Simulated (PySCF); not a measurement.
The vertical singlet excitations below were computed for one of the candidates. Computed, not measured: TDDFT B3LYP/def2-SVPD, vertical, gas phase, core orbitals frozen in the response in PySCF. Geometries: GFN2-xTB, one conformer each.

```
state  ν̃ (cm⁻¹)       f  main configurations (H = HOMO, L = LUMO)
   S1      55390   0.111                    H→L+1 (59%), H→L (36%)
   S2      57900   0.294       H→L (55%), H→L+1 (30%), H→L+2 (10%)
   S3      60550   0.034                               H→L+2 (85%)
   S4      62360  0.0063                  H→L+3 (79%), H→L+4 (13%)
   S5      64960   0.024                  H→L+4 (84%), H→L+3 (11%)
   S6      69060  0.0005                               H→L+5 (87%)
   S7      70250  0.0029     H→L+7 (28%), H→L+6 (25%), H-1→L (13%)
   S8      70740  0.0052     H-1→L (30%), H-2→L (24%), H→L+7 (16%)
```

Orbital energies (eV): HOMO-3 -11.07, HOMO-2 -10.66, HOMO-1 -10.39, HOMO -7.62, LUMO -0.51, LUMO+1 0.28, LUMO+2 0.82.

Question: Which structure fits? All have the formula C4H4F4O2.
A. `FC(F)[C@@H]1O[C@@H](F)O[C@@H]1F`
B. `C=CO[C@H](F)OC(F)(F)F`
C. `F[C@@H]1C[C@H](F)OC(F)(F)O1`

Answer: B. Its S1, at 6.87 eV, is the lowest among the candidates; the nearest of the others has S1 at 8.25 eV. S1 is HOMO→LUMO+1 (59%), HOMO→LUMO (36%). Löwdin shares by element: HOMO carbon 65% or more, oxygen 22% or more; LUMO carbon 68% or more, oxygen 8% or more, hydrogen 6% or more (atoms not listed hold the other 18%). At the same level the other candidates give, for their lowest levels:
- `FC(F)[C@@H]1O[C@@H](F)O[C@@H]1F`: 8.74 eV (f 0.011); 8.83 eV (f 0.002); 9.09 eV (f 0.027); 9.23 eV (f 0.056); 9.33 eV (f 0.014); T1 8.46 eV; HOMO -9.40, LUMO 0.25 eV
- `F[C@@H]1C[C@H](F)OC(F)(F)O1`: 8.25 eV (f 0.011); 8.74 eV (f 0.012); 8.99 eV (f 0.010); 9.31 eV (f 0.002); 9.56 eV (f 0.023); T1 8.07 eV; HOMO -9.22, LUMO -0.06 eV

Conformer computed: `[CH2:1]=[CH:2][O:3][C@H:4]([F:5])[O:6][C:7]([F:8])([F:9])[F:10]`: C1–C2–O3–C4 -168°, C2–O3–C4–F5 -162°, O3–C4–O6–C7 -161°, C4–O6–C7–F8 179°.
Triplets come from the Tamm–Dancoff approximation.

Without π bonds the low states are Rydberg-like; a valence basis with one diffuse set may place them up to an eV too high.

Cost: 3 timed runs behind this (TDDFT B3LYP/def2-SVPD; inputs of 14 atoms) took 1.9 to 2.2 min of wall time each, on one thread of Arm Neoverse N1. The hosts were shared with other jobs, which can slow a run.
